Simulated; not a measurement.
Species: No II. Configuration: [Rn] 5f14 7s1.

All-electron calculation, Dirac Kohn-Sham, HCTH/407, spin-unpolarised, spherical densities, finite nucleus; Fermi nuclear charge, rms radius 5.9 fm (estimated from 0.836 A^(1/3) + 0.57 fm). Program: a radial shooting solver on a logarithmic mesh with Libxc functionals.

Energy parts (hartree):
| part | energy |
|---|---|
| total | -36777.0082 |
| kinetic | 48017.5822 |
| electron-nucleus | -97706.3371 |
| Hartree | 13512.9765 |
| exchange-correlation | -601.2299 |

Orbitals (lengths in bohr, moments of r in powers of bohr; r(90%) holds 90 % of the orbital's charge):
orbital  occ.  eigenvalue (hartree)  r(90%)
1s1/2       2             -5491.761  0.0218
2s1/2       2             -1069.153  0.0765
2p1/2       2             -1036.843  0.0654
2p3/2       4             -798.5544  0.0810
3s1/2       2             -278.6432   0.186
3p1/2       2             -263.3804   0.178
3p3/2       4             -206.9876   0.207
3d3/2       4             -182.9433   0.184
3d5/2       6             -172.2641   0.191
4s1/2       2             -75.16069   0.387
4p1/2       2             -67.96649   0.386
4p3/2       4             -52.49924   0.441
4d3/2       4             -41.14713   0.442
4d5/2       6             -38.42923   0.457
4f5/2       6             -23.44530   0.447
4f7/2       8             -22.67997   0.454
5s1/2       2             -17.54939   0.769
5p1/2       2             -14.52445   0.796
5p3/2       4             -10.44229   0.914
5d3/2       4              -6.01517    1.02
5d5/2       6              -5.41535    1.06
6s1/2       2              -2.60217    1.72
6p1/2       2              -1.69494    1.94
6p3/2       4              -1.08115    2.39
5f5/2       6              -0.53915    1.64
5f7/2       8              -0.45183    1.73
7s1/2       1              -0.35806    5.14

The highest occupied level is 7s1/2 at -9.743 eV. Summed over all electrons, <r^2> = 65.05 bohr^2, which gives a Langevin (diamagnetic) susceptibility term of -51.5 x 10^-6 cm^3/mol. The density falls to 0.001 e/bohr^3 at r = 4.30 bohr. The electron density at the nucleus is 1.448e+07 e/bohr^3. For comparison, the ionisation energy in NIST's Atomic Spectra Database is 12.93 eV (theoretical). In exact Kohn-Sham theory the highest level is minus the ionisation energy, but local and semilocal functionals leave it too shallow, through self-interaction and a potential that decays too fast; potentials with the right tail come closer.

Run on one thread of a shared host, so times are rough (Arm Neoverse N1): 0.28 s of CPU time, 0.28 s wall, 16 iterations on 2398 mesh points.

Beside tabulated values, note that spin-unpolarised runs miss the spin-polarisation part of the exchange energy of open shells.
